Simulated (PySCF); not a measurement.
Geometries of 2 isomers of C2H3F3InN, from PBE0-D3(BJ)/def2-SVP geometry optimisation, gas phase, def2 core potentials past Kr (PySCF 2.14.0). One conformer each, no zero-point energy, no frequencies.

Question: Which is lower in electronic energy at this level?
A.
```xyz
10
angstrom
In     0.018   -0.016   -2.564
N      0.027   -0.006   -0.257
C      0.022   -0.004    0.894
C      0.011    0.000    2.339
H     -1.027   -0.053    2.698
H      0.477    0.924    2.710
H      0.571   -0.867    2.717
F      1.951   -0.017   -2.836
F     -0.967    1.645   -2.854
F     -0.959   -1.683   -2.844
```
B.
```xyz
10
angstrom
In    -0.027   -0.026   -2.567
C      0.035   -0.017   -0.217
N      0.048   -0.005    0.940
C      0.049    0.012    2.349
H     -0.988   -0.015    2.713
H      0.537    0.930    2.703
H      0.591   -0.867    2.724
F      1.895   -0.030   -2.926
F     -1.011    1.639   -2.861
F     -1.002   -1.697   -2.856
```

Answer: A. That is `CC#[N]->[In]([F])([F])[F]` (In(NCMe)F3), 20.5 kcal/mol below the other.

```tsv
SMILES	atoms numbered as above	E (Eh)	relative (kcal/mol)	relative (kJ/mol)	dipole (D)
CC#[N]->[In]([F])([F])[F]	–	-621.73211	0.0	0.0	9.43
C[N+]#[C-]->[In]([F])([F])[F]	–	-621.69952	20.5	85.6	9.83
```

Time and hardware: of two timed runs behind this (PBE0-D3(BJ)/def2-SVP geometry optimisation; inputs of 10 atoms), the shorter needed 52 s of wall time and the longer 68 s, on one thread of Arm Neoverse V1. The hosts were shared with other jobs, which can slow a run.
